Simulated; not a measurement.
Species: C$_{4}$H$_{8}$F, net charge 0, doublet state. It need not be the lowest isomer of its formula. SMILES: CCC[CH]F
Structure (B3LYP-D3(BJ)/def2-TZVP minimum search):
```
C
H 1 1.0924
H 1 1.0936 2 106.62
C 1 1.5251 2 110.07 3 -119.29
H 4 1.0913 1 111.26 2 58.74
H 4 1.0925 5 107.77 1 121.98
H 4 1.0927 5 107.76 6 115.89
C 1 1.5436 2 108.71 3 117.38
H 8 1.0940 1 109.45 2 -177.99
H 8 1.0960 9 106.91 1 117.64
C 8 1.4768 9 107.98 10 117.43
F 11 1.3555 8 115.66 9 -170.82
H 11 1.0837 12 112.30 8 150.93
```
Charge 0, spin multiplicity 2.

Quantity: atomisation energy (electronic, to ground-state atoms), in kcal/mol. Cores are frozen in the correlated levels unless marked. Open shells are spin-unrestricted. No spin-orbit coupling. No relativistic terms. The coupled-cluster limit lacks core correlation, which all-electron functionals hold. CBS(X,Y): correlation extrapolated as X^-3; Hartree-Fock from the larger set. The bracket is a focal-point correction in the basis named.

```
level                                                     program  atomisation energy (kcal/mol)
-------------------------------------------------  --------------  -----------------------------
BLYP/def2-TZVPD                                           unnamed                     (withheld)
revPBE-D4/def2-TZVPD                              unnamed + dftd4                         1202.8
B3LYP-D3(BJ)/def2-TZVPD                           unnamed + dftd3                     (withheld)
PBE0/def2-SVP                                             unnamed                     (withheld)
BHLYP-D4/def2-TZVPD                               unnamed + dftd4                         1173.8
HSE06-D3(BJ)/def2-TZVPD                           unnamed + dftd3                     (withheld)
CAM-B3LYP-D4/def2-TZVPD                           unnamed + dftd4                         1210.8
LC-wPBE-D3(BJ)/def2-TZVPD                         unnamed + dftd3                         1211.5
LC-wPBE-D4/def2-TZVPD                             unnamed + dftd4                         1212.1
wB97X-V/def2-TZVPD                                        unnamed                         1204.4
B2GP-PLYP/def2-TZVPD                                      unnamed                         1186.5
B2PLYP-D4/def2-TZVPD                              unnamed + dftd4                         1192.3
RPA@PBE/cc-pVTZ                                           unnamed                         1122.6
SCS-MP2/STO-3G                                            unnamed                         1223.3
SCS-MP2/cc-pVTZ                                           unnamed                         1182.7
CCSD/6-31G                                                unnamed                         1036.4
RI-MP2/CBS(cc-pVTZ,cc-pVQZ)+[CCSD(T)-MP2]/cc-pVTZ         unnamed                         1202.0
```

Task: Fill in the missing entries.

Result: 
- BLYP/def2-TZVPD, atomisation energy (kcal/mol): 1189.4
- B3LYP-D3(BJ)/def2-TZVPD, atomisation energy (kcal/mol): 1205.7
- PBE0/def2-SVP, atomisation energy (kcal/mol): 1222.3
- HSE06-D3(BJ)/def2-TZVPD, atomisation energy (kcal/mol): 1213.6
